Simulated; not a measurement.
Reactions of CH$_{4}$Ge (`[CH3][GeH]`).

Calculated with an electronic-structure code (gas phase, PBE0-D4/def2-TZVP geometries, no zero-point term in ΔE). CCSD(T)/CBS adds triple-zeta CCSD(T) − MP2 to the extrapolated MP2 energy (def2 sets, frozen cores). This one scheme is used for every species, atoms too. DFT in def2-TZVPP. No spin–orbit coupling; open shells (•) take unrestricted orbitals. Spin–orbit coupling would lower the free atoms: a little for C; clearly for Ge. Elements past krypton have def2 core potentials. For Br, Ge, Sn outer-core shells are correlated without core-valence functions, so the limit isn't a true one: a few kJ/mol of doubt a bond, and 10 to 20 or more in all where bonds break to atoms. Scalar relativity is left out up to krypton. Each species was taken in one conformer, which may not be the lowest.

| reaction | B2PLYP (kJ/mol) | PBE0-D4 (kJ/mol) | r2SCAN-D4 (kJ/mol) | CCSD(T)/CBS(def2) (kJ/mol) |
| --- | --- | --- | --- | --- |
| `[CH3][GeH]` + H₂O → `[OH][GeH]` + CH₄ | -113 | -101 | -113 | -100 |
| `[CH3][GeH]` → `[CH2]` (triplet) + `[GeH2]` | 461 | 466 | 449 | 472 |
| `[CH3][GeH]` + CH₃OH → `C[O][GeH]` + CH₄ | -118 | -107 | -118 | -109 |
| `[CH3][GeH]` + `SC[O][SnH3]` → `[SH][GeH]` + `CC[O][SnH3]` | -125 | -121 | -124 | -119 |
| `[CH3][GeH]` + H₂S → `[SH][GeH]` + CH₄ | -135 | -136 | -141 | -128 |
| `[CH3][GeH]` + `ClC1(Cl)O[SiH2]1` → `[CH3][Ge][Cl]` + `ClC1O[SiH2]1` | -208 | -203 | -206 | -204 |
| `[CH3][GeH]` → C• + Ge• + 4 H• | 1843 | 1853 | 1859 | 1869 |
| `[CH3][GeH]` + HCl → `[Cl][GeH]` + CH₄ | -148 | -145 | -149 | -139 |
| `[CH3][GeH]` + NH₃ → `[NH2][GeH]` + CH₄ | -106 | -99 | -107 | -99 |
| `[CH3][GeH]` + HBr → `[GeH][Br]` + CH₄ | -159 | -158 | -161 | -151 |

Largest T1 diagnostic: 0.016, for `C[O][GeH]`.

Wall-clock times of runs on species here (2 to 12 atoms): PBE0-D4/def2-TZVPP single point (21 runs), 0.2 to 4.5 s each; r2SCAN-D4/def2-TZVPP single point (21 runs), 0.45 to 8 s each; CCSD(T)/def2-TZVPP single point (21 runs), 0.25 s to 4.6 min each; PBE0-D4/def2-TZVP relaxation (21 runs), 0.6 to 50 s each; PBE0-D4/def2-TZVP vibrational analysis (20 runs), 0.8 s to 3.1 min each. They ran on 2 to 4 threads of various AMD EPYC and Arm Neoverse processors (where recorded). Some hosts were shared with other jobs. The program was a development build.
